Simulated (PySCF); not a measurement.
H$_{3}$BOS, singlet, geometry from GFN2-xTB.

Input for PySCF:
```python
from pyscf import gto, scf, cc

mol = gto.M(
    atom='''
B    -0.50925709    0.20412371   -0.61526094
H    -1.25522314   -0.26241408   -1.38164238
O    -0.32606275    1.51631569   -0.63802988
H     0.28104137    1.92771857   -0.01989709
S     0.31777304   -0.92421771    0.52429392
H     1.04460049   -0.02896512    1.19338047
''',
    basis='aug-cc-pvdz',
    verbose=4,
    max_memory=1800,
)

mf = scf.RHF(mol)
mf.kernel()

mycc = cc.CCSD(mf, frozen=7)
mycc.kernel()
et = mycc.ccsd_t()
print('E(CCSD(T)) = %.10f' % (mycc.e_tot + et))
```

**Question.** Predict the SCF-reference HOMO-LUMO gap from PySCF with CCSD(T)/aug-cc-pVDZ.

**Answer.** 11.51 eV

**Question.** Estimate the coupled-cluster correlation energy (without the perturbative part) that CCSD(T)/aug-cc-pVDZ returns for this input.

**Answer.** -0.4600 Eh

**Question.** Estimate the MP2 correlation energy that CCSD(T)/aug-cc-pVDZ returns for this input.

**Answer.** -0.4298 Eh

**Question.** What is the computed SCF-reference Mulliken (on the basis functions themselves) charges in atom order (CCSD(T)/aug-cc-pVDZ)?

**Answer.** B1 0.30, H2 0.27, O3 -0.49, H4 0.23, S5 -0.31, H6 0.01

**Question.** Predict the number of basis functions from CCSD(T)/aug-cc-pVDZ.

**Answer.** 100

**Question.** What SCF-reference HOMO energy does CCSD(T)/aug-cc-pVDZ give?

**Answer.** -10.68 eV

**Question.** Roughly what does it cost on one core?

**Answer.** roughly 16 core-seconds.
